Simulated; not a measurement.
`C[N](C)[AlH][Cl]` + `B[SiH]1CO1` → `[Cl][AlH][SiH]1CO1` + `BN(C)C`  (redistribution)

Computed with an electronic-structure code on PBE0-D4/def2-TZVP structures; ΔE is electronic, products minus reactants. CCSD(T)/CBS is the MP2 limit (def2-TZVPP, def2-QZVPP) plus CCSD(T) − MP2 in def2-TZVPP, frozen cores. One conformer a species, not always the lowest.

`C[N](C)[AlH][Cl]`:

Cartesian coordinates in Å:
```
C -1.357 0.158 0.290
N 0.038 0.000 -0.042
C 0.859 -0.268 1.116
Al 0.727 0.110 -1.661
Cl -0.571 0.505 -3.264
H -1.509 0.992 0.990
H -1.948 0.359 -0.606
H -1.760 -0.746 0.766
H 1.908 -0.383 0.832
H 0.547 -1.191 1.625
H 0.798 0.548 1.850
H 2.268 -0.083 -1.896
```

`B[SiH]1CO1`:

Cartesian coordinates in Å:
```
B -1.127 1.166 -0.773
Si -0.179 0.186 0.654
C 1.089 -1.030 0.117
O -0.172 -1.499 0.619
H -1.556 0.567 -1.713
H -1.212 2.358 -0.762
H -0.045 0.745 2.020
H 1.264 -1.257 -0.933
H 1.936 -1.236 0.771
```

`[Cl][AlH][SiH]1CO1`:

Z-matrix (Å, degrees):
```
Si
Al 1 2.433
O 1 1.686 2 114.9
C 1 1.827 2 119.0 3 54.6
H 1 1.488 2 121.4 3 -143.8
Cl 2 2.096 1 114.2 3 -31.1
H 2 1.579 1 127.5 3 151.3
H 4 1.088 1 121.9 2 2.5
H 4 1.089 1 119.9 2 159.3
```

`BN(C)C`:

Z-matrix (Å, degrees):
```
C
N 1 1.445
H 1 1.096 2 110.9
H 1 1.088 2 109.9 3 -120.3
H 1 1.096 2 110.9 3 119.4
C 2 1.445 1 113.1 3 -59.7
B 2 1.385 1 123.4 3 120.3
H 6 1.096 2 110.9 1 59.7
H 6 1.096 2 110.9 1 -59.6
H 6 1.088 2 109.9 1 -180.0
H 7 1.198 2 118.9 1 -180.0
H 7 1.198 2 118.9 1 0.0
```

| species | CCSD(T)/CBS(def2) energy (Eh) |
| --- | --- |
| `C[N](C)[AlH][Cl]` | -836.90351 |
| `B[SiH]1CO1` | -430.04378 |
| `[Cl][AlH][SiH]1CO1` | -1106.54327 |
| `BN(C)C` | -160.43703 |

Work out ΔE.

ΔE = (-1106.54327) + (-160.43703) − (-836.90351) − (-430.04378) = -0.03301 Eh = -86.7 kJ/mol.

Largest T1 diagnostic among the species: 0.018.

In def2-TZVPP, CCSD(T) changes the Hartree–Fock value by −7.3 kJ/mol (the triples alone add −1.9 kJ/mol) and MP2 changes it by −6.1 kJ/mol. Leaving LDA and LC-ωPBE aside and taking each functional with its dispersion term where it has one, the values, not all of them listed here, spread over 16.1 kJ/mol, from PBE-D4 to B97M-V. LDA lies −5.6 kJ/mol from PBE without D4.

Wall-clock times of runs on species here (9 to 12 atoms): LC-wPBE/def2-TZVPP single point (3 runs), 2.4 to 2.8 s each; PBE-D4/def2-TZVPP single point (4 runs), 2.4 to 6.5 s each; B97M-V/def2-TZVPP single point (4 runs), 8.5 to 20 s each; MP2/def2-QZVPP single point (4 runs), 17 to 55 s each; CCSD(T)/def2-TZVPP single point (4 runs), 56 s to 3.8 min each; PBE0-D4/def2-TZVP vibrational analysis (4 runs), 1.7 to 5 min each. They ran on 2 to 4 threads of Arm Neoverse V2 (where recorded). Some hosts were shared, and the program was a development build.
